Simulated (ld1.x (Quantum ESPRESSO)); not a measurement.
## Zr: variants of one RRKJ potential

Base potential:

ld1.x (Quantum ESPRESSO) 7.5 input, shortened:

```
&input
   title='Zr', zed=40., rel=1, dft='PBE', iswitch=3,
   config='[Kr] 4d2 5s2 5p0'
 /
 &inputp
   pseudotype=2, tm=.false., lloc=-1, rcloc=1.90,
   nlcc=.true., new_core_ps=.true., rcore=0.85
 /
3
4S  1  0   2.00   0.00  1.75  1.75  0.0
4P  2  1   6.00   0.00  2.00  2.00  0.0
4D  3  2   2.00   0.00  1.90  1.90  0.0
 &test
   configts(1)='4s2 4p6 4d2 5s2 5p0'
 /
```

Occupied shells without a wave of their own: 5s. They enter only through the test configuration that unscreens the potential, and ld1.x also counts them in the model core charge.

All-electron outer shells of the reference configuration (PBE, scalar-relativistic, ld1.x):

```
shell  level (eV)  outermost node (bohr)  outermost maximum (bohr)
   3p     -317.66                   0.18                      0.40
   3d     -174.71                      –                      0.35
   4s      -54.50                   0.55                      1.08
   4p      -32.46                   0.56                      1.17
   5s       -4.44                   1.47                      3.15
   4d       -3.60                   0.58                      1.59
   5p       -1.47                   1.70                      4.15
```

Cutoffs, loose and tight: the cutoffs (Ry, on a coarse ladder) from which the occupation-weighted sum of valence levels, in a spherical-Bessel basis at the reference potential, stays within 10 and 1 mRy of its value at 400 Ry. They do not see the model core or the augmentation charge, which bear on the density cutoff. Test errors are all-electron minus pseudo excitation energies from the reference, over the configurations 4s2 4p6 4d2 5s1 5p0; 4s2 4p6 4d2 5s0 5p0; 4s2 4p6 4d1 5s0 5p0; 4s2 4p5 4d2 5s2 5p0; 4s2 4p6 4d1 5s2 5p0; 4s2 4p6 4d0 5s0 5p0; 4s2 4p6 4d2 5s0 5p1. A dash means not determined; rows that change the core or the reference have their own tests. The largest error is taken over the tests solved by every variant that gives reliable tests at all: 4s2 4p6 4d0 5s0 5p0; 4s2 4p6 4d1 5s0 5p0; 4s2 4p6 4d1 5s2 5p0; 4s2 4p6 4d2 5s0 5p0; 4s2 4p6 4d2 5s0 5p1; 4s2 4p6 4d2 5s1 5p0.

With those shells counted twice in exchange and correlation these files are broken, and their errors move erratically; no question is asked of them.

Cutoffs are not given where the Bessel-basis levels miss the radial ones by over 6 mRy, ghosts where they miss by over 20 mRy; a channel whose overlap is not positive is not tested.

| change | outcome | cutoff, loose | cutoff, tight | bound ghosts | largest test error (meV) |
| --- | --- | --- | --- | --- | --- |
| base | generated | 35 Ry | 50 Ry | none | -615 |
| all radii but the core radius scaled by about 1.28 (s 2.24, p 2.56, d 2.42 bohr); local potential all-electron potential smoothed inside 2.42 bohr (lloc = -1) | generated, misses its reference levels by 2.86 eV | – | – | not determined | -18248 |
| core correction Bessel-smoothed model core inside 0.86 bohr | generated | 35 Ry | 50 Ry | none | -615 |
| wave 4d (bound): rc 1.90 bohr becomes 4d (bound): rc 2.20 bohr | generated | 35 Ry | 50 Ry | none | -585 |
| wave 4s (bound): rc 1.75 bohr becomes 4s (bound): rc 2.26 bohr | generated, misses its reference levels by 0.48 eV | 30 Ry | 35 Ry | none | -4438 |
| functional PBEsol | generated | 35 Ry | 50 Ry | none | -879 |
| type PAW; waves now 4s (bound): rcut 1.55, rcutus 1.75 bohr; 5s (bound): rcut 1.55, rcutus 1.75 bohr; 4p (bound): rcut 1.80, rcutus 2.00 bohr; 5p (bound): rcut 1.80, rcutus 2.00 bohr; 4d (bound): rcut 1.65, rcutus 1.90 bohr; 4d channel at 0.65 Ry: rcut 1.65, rcutus 1.90 bohr; local potential all-electron potential smoothed inside 1.70 bohr (lloc = -1); augmentation PSQ, radius 1.35 bohr | failed: new_paw_hamiltonian: negative rho | – | – | – | – |

Cost: 7 timed runs behind this (1 unconverged or failed) lasted 0.95 to 7.4 s of wall time each (median 3.9 s), on one thread (processor not recorded).
